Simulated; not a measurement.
Reaction (formal exchange of groups at a B–C bond): `BCC(Cl)Cl` + `[CH3][GaH][CH3]` → `B[CH2][GaH][CH3]` + `CC(Cl)Cl`

Calculated with an electronic-structure code (gas phase, PBE0-D4/def2-TZVP geometries, no zero-point term in ΔE). CCSD(T)/CBS adds triple-zeta CCSD(T) − MP2 to the extrapolated MP2 energy (def2 sets, frozen cores). DFT in def2-TZVPP. B3LYP here is the variant with VWN-RPA as its local correlation; programs differ in this. For Ga outer-core shells are correlated without core-valence functions, which leaves a few kJ/mol of doubt a bond. Scalar relativity is left out up to krypton. One conformer a species, not always the lowest.

```csv
level,ΔE (kJ/mol),difference from CCSD(T)/CBS
PBE-D4,-44.9,-3.8
r2SCAN-D4,-43.3,-2.2
PBE0-D4,-42.7,-1.6
B3LYP-D4,-41.0,0.1
ωB97X-V,-36.7,4.4
ωB97M-V,-39.1,2.0
B2PLYP,-40.6,0.5
PBE,-44.5,-3.4
r2SCAN,-43.3,-2.2
PBE0,-42.4,-1.3
B3LYP,-40.4,0.7
HF/def2-TZVPP,-31.9,9.2
MP2/def2-TZVPP,-42.3,-1.2
SCS-MP2/def2-TZVPP,-40.1,1.0
CCSD/def2-TZVPP,-39.0,2.1
CCSD(T)/def2-TZVPP,-41.1,0.0
HF/def2-QZVPP,-31.8,9.3
MP2/def2-QZVPP,-42.3,-1.2
SCS-MP2/def2-QZVPP,-39.9,1.2
HF/CBS(def2),-31.8,9.3
MP2/CBS(def2),-42.3,-1.2
CCSD/CBS(def2),-39.0,2.1
CCSD(T)/CBS,-41.1,0
```

Largest T1 diagnostic among the species: 0.012.

In def2-TZVPP, CCSD(T) changes the Hartree–Fock value by −9.2 kJ/mol (the triples alone add −2.1 kJ/mol) and MP2 changes it by −10.4 kJ/mol.

CCSD(T)/CBS has its own doubt, a few kJ/mol and more with outer-core shells, so smaller differences from it don't rank the levels.

Wall times of runs on species here (8 to 12 atoms): PBE-D4/def2-TZVPP single point (4 runs), 2 to 2.9 s each; r2SCAN-D4/def2-TZVPP single point (4 runs), 2.9 to 6 s each; MP2/def2-QZVPP single point (4 runs), 17 to 23 s each; PBE0-D4/def2-TZVP vibrational analysis (3 runs), 84 s to 2.4 min each. They ran on 2 to 4 threads of Arm Neoverse V1 or Arm Neoverse V2 (where recorded). Some hosts were shared, so the times are rough. The program was a development build.
